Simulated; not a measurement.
Results of a calculation; reference values are marked as such.
Species: Th2+. Configuration: [Rn] 5f1 6d1. Level of theory: Dirac Kohn-Sham, PBE, spin-unpolarised, spherical densities, finite nucleus; open shells fill j = l - 1/2 first; Fermi nuclear charge, rms radius 5.7848 fm (a radial shooting solver on a logarithmic mesh with Libxc functionals).

Normalised radial functions P(r) = r R(r) (large component), r in bohr:

r	5d5/2	6p1/2	5f5/2
0.0005586	0.0000	0.0053	0.0000
0.0007631	0.0000	0.0070	0.0000
0.001034	0.0000	0.0093	0.0000
0.001413	0.0000	0.0126	0.0000
0.00193	0.0001	0.0171	0.0000
0.002637	0.0002	0.0235	0.0000
0.003574	0.0005	0.0324	0.0000
0.004883	0.0012	0.0452	0.0000
0.00667	0.0027	0.0630	0.0000
0.009113	0.0064	0.0866	0.0001
0.01235	0.0141	0.1146	0.0002
0.01687	0.0308	0.1442	0.0007
0.02305	0.0641	0.1638	0.0019
0.03124	0.1230	0.1545	0.0051
0.04268	0.2196	0.0920	0.0135
0.0583	0.3450	-0.0326	0.0335
0.07965	0.4472	-0.1760	0.0758
0.108	0.4178	-0.2252	0.1495
0.1475	0.1431	-0.0736	0.2568
0.2015	-0.3287	0.2116	0.3576
0.2752	-0.6508	0.3103	0.3671
0.373	-0.4203	0.0074	0.2073
0.5096	0.3461	-0.4190	-0.1284
0.6962	1.0561	-0.3763	-0.5135
0.9512	1.1519	0.2260	-0.7680
1.289	0.7460	0.7905	-0.8034
1.761	0.2966	0.8641	-0.6684
2.406	0.0689	0.5316	-0.4547
3.261	0.0088	0.1994	-0.2551
4.455	0.0005	0.0404	-0.1094
6.086	0.0000	0.0038	-0.0321
8.314	0.0000	0.0001	-0.0053

5d5/2: eigenvalue -96.096 eV, 2 radial nodes at r = 0.163, 0.449 bohr, <r> = 0.946 bohr, 90 % of the charge inside 1.38 bohr. 6p1/2: eigenvalue -39.348 eV, 4 radial nodes at r = 0.0543, 0.160, 0.375, 0.860 bohr, <r> = 1.74 bohr, 90 % of the charge inside 2.50 bohr. 5f5/2: eigenvalue -13.725 eV, 1 radial node at r = 0.458 bohr, <r> = 1.64 bohr, 90 % of the charge inside 2.70 bohr.

Run time: the run behind this took 0.3 s on one thread (processor not recorded).
